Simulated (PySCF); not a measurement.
## Computed structure and properties of [Au(CN)2]−

System: [Au(CN)2]− (singlet); start: template (D∞h). Method: PySCF 2.14.0, RKS r2SCAN, Au def2-SVP with ECP60, C def2-SVP, N def2-SVP; non-relativistic Hamiltonian with scalar-relativistic core potentials where named; density fitting; no spin-orbit coupling.

Input of the relaxation:

```python
mol = gto.M(atom='''
Au     0.00000     0.00000     0.00000
C      0.00000     0.00000     1.99500
N      0.00000     0.00000     3.16500
C      0.00000     0.00000    -1.99500
N      0.00000     0.00000    -3.16500''',
    basis={'Au': 'def2-SVP', 'C': 'def2-SVP', 'N': 'def2-SVP'},
    ecp={'Au': 'def2-SVP'},
    charge=-1, spin=0)
mf = dft.RKS(mol, xc='R2SCAN')
mf.grids.atom_grid = (50, 194)
mf = mf.density_fit()  # fitting sets: Au def2-universal-JKFIT, C def2-universal-JKFIT, N def2-universal-JKFIT
mf.conv_tol = 1e-08; mf.max_cycle = 55
mf.kernel(dm0)  # dm0: converged density of the start geometry
# quasi-Newton relaxation in Cartesian coordinates to a largest gradient under 0.00045 Eh/bohr, steps kept in the point group
```

Run from Python with OMP_NUM_THREADS=2; the lines above give its settings. Where DIIS fails, smearing, a level shift and second-order steps follow.
It took 9.3 s on 2 threads of Arm Neoverse V1, on a shared host, from the converged density of the start.

Course of the relaxation:

| step | energy above end (eV) | largest force component within the symmetry (eV/Å) |
| --- | --- | --- |
| 0 | 0.0007 | 0.287 |
| 1 | 0.0007 | 0.300 |
| 2 | 0.0000 | 0.007 |
| 3 | 0.0000 | 0.000 |

Relaxed geometry (D∞h):

```xyz
5

Au    0.0000    0.0000    0.0000
C     0.0000    0.0000    1.9963
N     0.0000    0.0000    3.1688
C     0.0000    0.0000   -1.9963
N     0.0000    0.0000   -3.1688
```

| contact | Å |
| --- | --- |
| Au1–C2 (CN) | 1.996 |
| Au1–C4 (CN) | 1.996 |

On the finer grid (75, 302):

```
HOMO                                                          : -2.81 eV
LUMO                                                          : 3.12 eV
Dipole about the centre of mass                               : 0.00 D
Set of Mulliken populations of Au1 outside the core potential : s 3.36, p 6.21, d 9.56, f 0.01
D3(BJ) dispersion energy (not in the energies)                : -0.032 eV
```

| atom | Mulliken (e) | Löwdin (e) | spin (e) |
| --- | --- | --- | --- |
| Au1 | -0.14 | -0.19 | 0.00 |
| C2 | -0.24 | -0.21 | 0.00 |
| N3 | -0.19 | -0.19 | 0.00 |
| C4 | -0.24 | -0.21 | 0.00 |
| N5 | -0.19 | -0.19 | 0.00 |

No frequency check is given here. The steps kept the symmetry D∞h of the start, so a lower state may lie off it.

Taking off one CN (charge -1, singlet; the rest: singlet) in vacuum, both parts rigid, costs 4.74 eV; the small basis without counterpoise inflates it.

Rigid scan of CN along the line from its metal, all other atoms held (where the atom bridges, its other bond changes as well):

(distance to C2 (Å), energy (eV)): (1.70, 1.230), (1.80, 0.453), (1.90, 0.095), (2.00, 0.000), (2.10, 0.068), (2.20, 0.231), (2.40, 0.688), (2.70, 1.422), (3.10, 2.233), (3.60, 2.933)

One start shape was tried, so this needn't be the lowest isomer.
